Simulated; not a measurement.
Reaction (formal exchange of groups at the Se–C bond): `C[Se]C` + `FBF` → `C[Se]B(F)F` + CH₄

Isolated molecules relaxed with PBE0-D4/def2-TZVP; ΔE leaves out vibrations. CCSD(T)/CBS adds triple-zeta CCSD(T) − MP2 to the extrapolated MP2 energy (def2 sets, frozen cores). This one scheme is used for every species. Functionals use def2-TZVPP. B3LYP here is the variant with VWN-RPA as its local correlation; programs differ in this. HSE06 is defined as in plane-wave codes. For Se outer-core shells are correlated without core-valence functions, which leaves a few kJ/mol of doubt a bond. Scalar relativity is left out up to krypton. One conformer a species, not always the lowest.

```json
{"level": "LDA (SPW92)", "ΔE (kcal/mol)": "-27.1"}
{"level": "B3LYP-D4", "ΔE (kcal/mol)": "-24.7"}
{"level": "r2SCANh-D4", "ΔE (kcal/mol)": "-26.6"}
{"level": "BHLYP-D4", "ΔE (kcal/mol)": "-24.5"}
{"level": "ωB97X-V", "ΔE (kcal/mol)": "-24.3"}
{"level": "PBE-QIDH", "ΔE (kcal/mol)": "-24.9"}
{"level": "HSE06", "ΔE (kcal/mol)": "-25.3"}
{"level": "LC-ωPBE", "ΔE (kcal/mol)": "-24.8"}
```

Task: What does CCSD(T)/CBS give? (An estimate is asked.)

Result: Computed: -24.3 kcal/mol. The listed levels differ from it by -2.8, -0.4, -2.3, -0.2, 0.0, -0.6, -1.0, -0.5 kcal/mol.

Task: What do rigid-rotor, harmonic-oscillator terms from PBE0-D4/def2-TZVP frequencies (298.15 K, 1 bar) make of the CCSD(T)/CBS value? (Best estimate.)

Result: Computed: ΔZPE = +0.1 kcal/mol, ΔH = -23.6 kcal/mol, ΔS = -12 J/(mol·K), ΔG = -22.8 kcal/mol.

Largest T1 diagnostic among the species: 0.013.

At CCSD(T), def2-SVP lies −2.1 kcal/mol from the extrapolated value and def2-TZVPP +0.2 kcal/mol. In def2-TZVPP, CCSD(T) changes the Hartree–Fock value by −1.5 kcal/mol (the triples alone add −0.3 kcal/mol) and MP2 changes it by −1.6 kcal/mol.

CCSD(T)/CBS has its own doubt, a few kJ/mol and more with outer-core shells, so smaller differences from it don't rank the levels.

Wall-clock times of runs on species here (4 to 9 atoms): BHLYP-D4/def2-TZVPP single point (4 runs), 0.25 to 2.5 s each on 2 to 4 threads; CCSD(T)/def2-SVP single point (4 runs), 0.2 to 6.5 s each on 2 to 4 threads; LC-wPBE/def2-TZVPP single point, 2.2 s on 4 threads; r2SCANh-D4/def2-TZVPP single point (4 runs), 0.7 to 4 s each on 2 to 4 threads; PBE0-D4/def2-TZVP relaxation (4 runs), 0.85 to 24 s each on 2 to 4 threads; PBE0-D4/def2-TZVP vibrational analysis (4 runs), 1.7 s to 1.8 min each on 2 to 4 threads. The processor was Arm Neoverse V1 (where recorded). Some hosts were shared, and the program was a development build.
